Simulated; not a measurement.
Start from `BNC(C)C` and change one atom or group to get `CC(C)S[SiH3]`.

PBE0-D4/def2-TZVP geometries, multiplicity 1. Each molecule was computed in one conformer, which needn't be the lowest.

```json
{"property": "HOMO–LUMO gap (ωB97M-V/def2-TZVPP) / eV", "`BNC(C)C`": "12.21"}
{"property": "LUMO energy (PBE0/def2-TZVPP) / eV", "`BNC(C)C`": "0.27"}
{"property": "size of the dipole moment (PBE/def2-TZVPP) / D", "`BNC(C)C`": "2.24"}
{"property": "size of the dipole moment (ωB97M-V/def2-TZVPP) / D", "`BNC(C)C`": "2.09"}
{"property": "HOMO–LUMO gap (PBE0/def2-TZVPP) / eV", "`BNC(C)C`": "8.10"}
{"property": "HOMO energy (PBE0/def2-TZVPP) / eV", "`BNC(C)C`": "-7.83"}
```

Problem. What does the change do to each property? (Best estimate.)

Solution. Computed: 
| property | `CC(C)S[SiH3]` | shift |
| --- | --- | --- |
| HOMO–LUMO gap (ωB97M-V/def2-TZVPP) / eV | 11.03 | -1.18 |
| LUMO energy (PBE0/def2-TZVPP) / eV | 0.22 | -0.05 |
| size of the dipole moment (PBE/def2-TZVPP) / D | 1.60 | -0.64 |
| size of the dipole moment (ωB97M-V/def2-TZVPP) / D | 1.59 | -0.50 |
| HOMO–LUMO gap (PBE0/def2-TZVPP) / eV | 7.11 | -0.99 |
| HOMO energy (PBE0/def2-TZVPP) / eV | -6.90 | 0.93 |

With PBE0 the HOMO rises by 0.93 eV and the LUMO falls by 0.05 eV, so the gap narrows by about 0.98 eV. PBE moves the HOMO by 0.86 eV and ωB97M-V by 1.08 eV. Dipoles are sizes alone; their direction can turn.

Positive LUMOs are unbound, so they and the gaps depend on the basis.

Wall-clock times of runs on species here (15 atoms): PBE0-D4/def2-TZVPP single point (2 runs), 1.9 to 2.7 s each on 2 to 4 threads, plus one NVIDIA H100 GPU for one of the runs; PBE0-D4/def2-TZVP vibrational analysis, 2.9 min on 4 threads. They ran on AMD EPYC 7R13 or Arm Neoverse V2. The hosts and some GPUs were shared, so the times are rough. The program was a development build.
